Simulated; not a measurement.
Reactions of CH$_{4}$Cl$_{2}$OSn, SMILES `[CH3][Sn]([OH])([Cl])[Cl]`.

Gas-phase electronic energies from the program, PBE0-D4/def2-TZVP geometries. CCSD(T)/CBS is the MP2 limit (def2-TZVPP, def2-QZVPP) plus CCSD(T) − MP2 in def2-TZVPP, frozen cores. This one scheme is used for every species. Functionals use def2-TZVPP. B3LYP here is the variant with VWN-RPA as its local correlation; programs differ in this. No spin–orbit coupling; open shells (•) take unrestricted orbitals. def2 core potentials past Kr. For Br, Sn outer-core shells are correlated without core-valence functions, which leaves a few kJ/mol of doubt a bond. Scalar relativity is left out up to krypton. One conformer a species, not always the lowest.

```json
{"reaction": "`[CH3][Sn]([OH])([Cl])[Cl]` → `[Cl][Sn][Cl]` + CH₃OH", "CCSD(T)/CBS(def2) (kcal/mol)": "23.1"}
{"reaction": "`[CH3][Sn]([OH])([Cl])[Cl]` → `[CH3]`• + `[OH][Sn]([Cl])[Cl]`•", "CCSD(T)/CBS(def2) (kcal/mol)": "?"}
{"reaction": "`[CH3][Sn]([OH])([Cl])[Cl]` → `C[O][SnH]([Cl])[Cl]`", "CCSD(T)/CBS(def2) (kcal/mol)": "?"}
{"reaction": "`[CH3][Sn]([OH])([Cl])[Cl]` + HBr → `[OH][Sn]([Cl])([Cl])[Br]` + CH₄", "CCSD(T)/CBS(def2) (kcal/mol)": "-22.1"}
{"reaction": "`[CH3][Sn]([OH])([Cl])[Cl]` + `CCO` → `CC[O][Sn]([CH3])([Cl])[Cl]` + H₂O", "CCSD(T)/CBS(def2) (kcal/mol)": "-2.0"}
{"reaction": "`[CH3][Sn]([OH])([Cl])[Cl]` + `SB(Cl)Cl` → `CSB(Cl)Cl` + `[OH][SnH]([Cl])[Cl]`", "CCSD(T)/CBS(def2) (kcal/mol)": "12.7"}
{"reaction": "`[CH3][Sn]([OH])([Cl])[Cl]` + `NC[SiH2]O` → `CO[SiH2]CN` + `[OH][SnH]([Cl])[Cl]`", "CCSD(T)/CBS(def2) (kcal/mol)": "?"}
{"reaction": "`[CH3][Sn]([OH])([Cl])[Cl]` + CH₄ → `[CH3][Sn]([CH3])([Cl])[Cl]` + H₂O", "CCSD(T)/CBS(def2) (kcal/mol)": "8.2"}
{"reaction": "`[CH3][Sn]([OH])([Cl])[Cl]` + HCl → `[CH3][Sn]([Cl])([Cl])[Cl]` + H₂O", "CCSD(T)/CBS(def2) (kcal/mol)": "-14.8"}
{"reaction": "`[CH3][Sn]([OH])([Cl])[Cl]` + CH₃OH → `C[O][Sn]([OH])([Cl])[Cl]` + CH₄", "CCSD(T)/CBS(def2) (kcal/mol)": "-4.7"}
```

Question: Fill in the missing values. (Best estimate.)

Answer: Computed: `[CH3][Sn]([OH])([Cl])[Cl]` → `[CH3]`• + `[OH][Sn]([Cl])[Cl]`•: +76.1 kcal/mol; `[CH3][Sn]([OH])([Cl])[Cl]` → `C[O][SnH]([Cl])[Cl]`: +25.3 kcal/mol; `[CH3][Sn]([OH])([Cl])[Cl]` + `NC[SiH2]O` → `CO[SiH2]CN` + `[OH][SnH]([Cl])[Cl]`: +26.5 kcal/mol.

Largest T1 diagnostic: 0.017, for `[OH][Sn]([Cl])[Cl]`•.

Wall-clock times of runs on species here (2 to 15 atoms): PBE0-D4/def2-TZVPP single point (21 runs), 0.2 to 5.5 s each on 2 to 4 threads, plus one NVIDIA H100 GPU for 3 of the runs; CCSD(T)/def2-TZVPP single point (21 runs), 0.25 s to 6.1 min each on 2 to 4 threads, plus one NVIDIA H100 GPU for 5 of the runs; MP2/def2-QZVPP single point (14 runs), 4.3 to 52 s each on 2 to 4 threads, plus one NVIDIA H100 GPU for 4 of the runs; PBE0-D4/def2-TZVP vibrational analysis (18 runs), 0.8 s to 3.1 min each on 2 to 4 threads, plus one NVIDIA H100 GPU for 2 of the runs. They ran on various AMD EPYC, Arm Neoverse and Intel Xeon processors (where recorded). Some hosts and some GPUs were shared with other jobs. The program was a development build.
